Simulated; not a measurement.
Reaction (formal hydrolysis of a C–F bond): `[CH3][GaH][O]CF` + H₂O → `[CH3][GaH][O]CO` + H–F

Program: an electronic-structure code. Geometries: PBE0-D4/def2-TZVP. ΔE: electronic, gas phase. CCSD(T)/CBS is the MP2 limit (def2-TZVPP, def2-QZVPP) plus CCSD(T) − MP2 in def2-TZVPP, frozen cores. This one scheme is used for every species. DFT in def2-TZVPP. B3LYP here is the variant with VWN-RPA as its local correlation; programs differ in this. For Ga outer-core shells are correlated without core-valence functions, which leaves a few kJ/mol of doubt a bond. Scalar relativity is left out up to krypton. One conformer a species, not always the lowest. Close contacts that the SMILES don't draw, and that count in the energies: O···Ga 2.20 Å in `[CH3][GaH][O]CO`.

`[CH3][GaH][O]CF`:

Cartesian coordinates in Å:
```
C 0.650 0.676 1.461
Ga -1.071 0.544 0.547
O -1.081 -0.168 -1.124
C 0.001 -0.809 -1.630
F 0.430 -1.814 -0.760
H 1.415 1.051 0.778
H 0.960 -0.322 1.780
H 0.601 1.327 2.334
H -2.512 0.973 0.953
H -0.263 -1.305 -2.570
H 0.872 -0.153 -1.771
```

H₂O:

Z-matrix (Å, degrees):
```
O
H 1 0.960
H 1 0.960 2 105.1
```

`[CH3][GaH][O]CO`:

```xyz
12

C    -1.258    1.095   -1.153
Ga    0.496    0.286   -0.822
O     1.198    0.530    0.905
C     0.663   -0.539    1.532
O     0.154   -1.452    0.486
H    -1.139    2.120   -1.513
H    -1.809    0.538   -1.914
H    -1.851    1.124   -0.238
H     1.565   -0.177   -1.872
H     1.388   -1.093    2.145
H    -0.228   -0.309    2.134
H     0.821   -2.123    0.309
```

H–F:

Cartesian coordinates in Å:
```
F 0.257 0.220 -0.311
H -0.257 -0.220 0.311
```

CCSD(T)/CBS gives -0.5 kcal/mol.

Question: Another level gave +0.7 kcal/mol. Which?
A. CCSD(T)/def2-TZVPP
B. ωB97M-V/def2-TZVPP
C. B3LYP-D4/def2-TZVPP
D. B3LYP/def2-TZVPP

Answer: B. ωB97M-V 0.7, CCSD(T)/def2-TZVPP -1.2, B3LYP 3.5, B3LYP-D4 2.4 kcal/mol.

Largest T1 diagnostic among the species: 0.013.

The D4 term adds −1.1 kcal/mol with B3LYP and −0.6 kcal/mol with PBE0; it sums over pairs of atoms, weighted by their polarisabilities, and B3LYP, whose exchange is more repulsive, gets the larger term. In def2-TZVPP, CCSD(T) changes the Hartree–Fock value by −4.7 kcal/mol (the triples alone add −0.6 kcal/mol) and MP2 changes it by −5.5 kcal/mol. From PBE to PBE0 (25 % exact exchange), in def2-TZVPP and without D4, ΔE moves by −1.0 kcal/mol.

CCSD(T)/CBS has its own doubt, a few kJ/mol and more with outer-core shells, so smaller differences from it don't rank the levels.

Wall times of runs on species here (2 to 12 atoms): B97M-V/def2-TZVPP single point (3 runs), 0.45 to 12 s each; PBE0-D4/def2-TZVP vibrational analysis (3 runs), 0.8 s to 3.6 min each; PBE0-D4/def2-TZVPP single point (4 runs), 0.15 to 3.9 s each; wB97M-V/def2-TZVPP single point (4 runs), 0.55 to 14 s each; PBE0-D4/def2-TZVP relaxation (4 runs), 0.76 to 87 s each; CCSD(T)/def2-TZVPP single point (4 runs), 0.25 s to 5.8 min each. They ran on 2 to 4 threads of Arm Neoverse V1 (where recorded). Some hosts were shared, so the times are rough. The program was a development build.
